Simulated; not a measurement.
C5H15Si2, charge +1, singlet, at a GFN2-xTB geometry (a state made from the parent by changing its charge); the program with CASSCF(6,5)/STO-3G.

Here is a job for the program.
Input:
```yaml
crystal:
  periodic: [false, false, false]
  atoms:
    - {symbol: C, position_ang: [2.29220132, -1.01395794, 1.30835673]}
    - {symbol: Si, position_ang: [1.25766381, -0.04027714, 0.05403459]}
    - {symbol: C, position_ang: [2.44767939, 0.84506497, -1.12562590]}
    - {symbol: Si, position_ang: [-1.14232163, 0.04043890, -0.04447343]}
    - {symbol: C, position_ang: [-1.64413418, -1.40631457, -1.17742374]}
    - {symbol: C, position_ang: [-1.74347967, -0.17001079, 1.75027959]}
    - {symbol: C, position_ang: [-1.57340550, 1.74733327, -0.77095291]}
    - {symbol: H, position_ang: [1.69051949, -1.41869049, 2.11936213]}
    - {symbol: H, position_ang: [2.79516408, -1.85384409, 0.83059391]}
    - {symbol: H, position_ang: [3.06747675, -0.39214438, 1.75521597]}
    - {symbol: H, position_ang: [3.20081609, 0.16341141, -1.51998451]}
    - {symbol: H, position_ang: [1.93548607, 1.29353058, -1.97435651]}
    - {symbol: H, position_ang: [2.98071244, 1.64492616, -0.61298484]}
    - {symbol: H, position_ang: [-1.32569586, -2.36706469, -0.78210015]}
    - {symbol: H, position_ang: [-2.72537047, -1.44729092, -1.28013657]}
    - {symbol: H, position_ang: [-1.23322643, -1.30634609, -2.17836352]}
    - {symbol: H, position_ang: [-1.37072137, 0.61435055, 2.40346995]}
    - {symbol: H, position_ang: [-1.44580312, -1.12524262, 2.17366711]}
    - {symbol: H, position_ang: [-2.82872839, -0.12933773, 1.79173877]}
    - {symbol: H, position_ang: [-1.17745904, 1.87914509, -1.77401984]}
    - {symbol: H, position_ang: [-2.65149413, 1.86777652, -0.83729912]}
    - {symbol: H, position_ang: [-1.19963479, 2.56186609, -0.15646175]}
basis:
  gaussian:
    orbitals: STO-3G
hamiltonian:
  xc: hf
total_charge: 1
magnetization: {spin_polarized: false}
correlation: {active_space: {window: {electrons: 6, orbitals: 5}}}
```

It wrote (shortened):

```
Functional definition: HF
757 factors; integrals over basis functions are off by at most 3.5e-5 eV
mean field evaluation 1: about -20866.7807 eV, gradient 2.0e1 eV
mean field evaluation 2: about -20866.9971 eV, gradient 2.0e1 eV
mean field evaluation 4: about -20868.6181 eV, gradient 1.3e0 eV
mean field evaluation 8: about -20868.6250 eV, gradient 1.6e-6 eV
mean field -20868.62502599 eV, -766.9078244431 hartree, gradient 6.4e-7 eV, S^2 0.000000; 0 other end points of the search recorded, 0 dependent functions left out
reference -20868.62502599 eV, -766.9078244431 hartree; 36, 36 occupied and 22, 22 virtual orbitals, 757 factors
state -20869.43269420 eV, -766.9375057024 hartree
2 active orbitals were swapped for others, from the solution at -20869.38711041 eV, -766.9358305289 hartree to that at -20869.43269420 eV, -766.9375057024 hartree; typed "places" are swapped only where nearly empty or full, and so, without "given_window_search", are "orbital_numbers", "shells" and a window whose orbitals a file names under [Active]
Total energy: -20869.43269420 eV, -766.9375057024 hartree
```
